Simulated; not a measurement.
Coupled-cluster run, C$_{2}$H$_{9}$AsFGa (`[CH3][Ga-]([CH3])([F])[AsH3+]`).

```yaml
crystal:
  periodic: [false, false, false]
  atoms:
    - {symbol: C, position_ang: [-1.661984, 1.148524, -0.698267]}
    - {symbol: Ga, position_ang: [0.139532, 0.735659, -0.029227]}
    - {symbol: C, position_ang: [0.862520, 0.771524, 1.798350]}
    - {symbol: F, position_ang: [1.413781, 0.929909, -1.288312]}
    - {symbol: As, position_ang: [0.416516, -1.917151, -0.708202]}
    - {symbol: H, position_ang: [-2.429294, 0.592770, -0.154837]}
    - {symbol: H, position_ang: [-1.871662, 2.213885, -0.572202]}
    - {symbol: H, position_ang: [-1.741283, 0.913618, -1.760839]}
    - {symbol: H, position_ang: [1.876878, 0.369978, 1.819072]}
    - {symbol: H, position_ang: [0.240251, 0.196581, 2.487703]}
    - {symbol: H, position_ang: [0.900195, 1.800780, 2.164464]}
    - {symbol: H, position_ang: [1.837393, -2.413273, -0.609675]}
    - {symbol: H, position_ang: [0.246437, -2.176731, -2.184200]}
    - {symbol: H, position_ang: [-0.242277, -3.195274, -0.235128]}
basis:
  gaussian: {orbitals: def2-SVP}
correlation: {method: ccsd_t}
```

```sh
$ dft run in.yaml --threads 8 --pin off --events-out ev --progress --plain --max-ram 20889MiB
```

The program prints (abridged):

```
Functional definition: HF
  name "HF"
  cite "Fock, Z. Phys. 61, 126 (1930) doi:10.1007/BF01340294"
  parent pbe
  exchange = exact_x
  correlation = 0
1521 factors; integrals over basis functions are off by at most 1.2e-3 eV
mean field evaluation 1: about -118017.9584 eV, gradient 4.2e1 eV
mean field evaluation 2: about -118017.9961 eV, gradient 4.2e1 eV
mean field evaluation 4: about -118022.3148 eV, gradient 4.0e0 eV
mean field evaluation 8: about -118022.3754 eV, gradient 2.1e-4 eV
mean field -118022.37537669 eV, -4337.2422966541 hartree, gradient 8.7e-7 eV, S^2 0.000000; 0 other end points of the search recorded, 0 dependent functions left out
21 core orbitals not correlated: weight in the atoms' cores, before any rotation towards them, 1.000 or more for the frozen orbitals, at most 0.000 for the correlated occupied ones
reference -118022.37537669 eV, -4337.2422966541 hartree; 26, 26 occupied and 104, 104 virtual orbitals, 1521 factors
second order -25.88578720 eV of doubles, -0.00000000 eV of singles
cycle   1  -26.07242828 eV  change   -1.9e-1 eV  update   1.2e-1
cycle   2  -26.83306650 eV  change   -7.6e-1 eV  update   3.8e-2
cycle   3  -26.98776606 eV  change   -1.5e-1 eV  update   1.9e-2
cycle   4  -26.97987184 eV  change    7.9e-3 eV  update   4.4e-3
cycle   5  -26.97909839 eV  change    7.7e-4 eV  update   2.1e-3
cycle   6  -26.97931247 eV  change   -2.1e-4 eV  update   6.1e-4
cycle   7  -26.97902003 eV  change    2.9e-4 eV  update   2.5e-4
cycle   8  -26.97899329 eV  change    2.7e-5 eV  update   8.8e-5
cycle   9  -26.97901878 eV  change   -2.5e-5 eV  update   3.1e-5
perturbative correction -0.71317469 eV, -0.0262086864 hartree
Total energy: -118050.06757016 eV, -4338.2599659937 hartree
```

Hardware: 8 threads of an Intel Xeon on a shared host. Wall time 42 s, peak host memory 1.4 GiB.

MP2 recovers 93.5 % of the CCSD(T) correlation energy and the triples give 2.6 %; T1 = 0.0109.
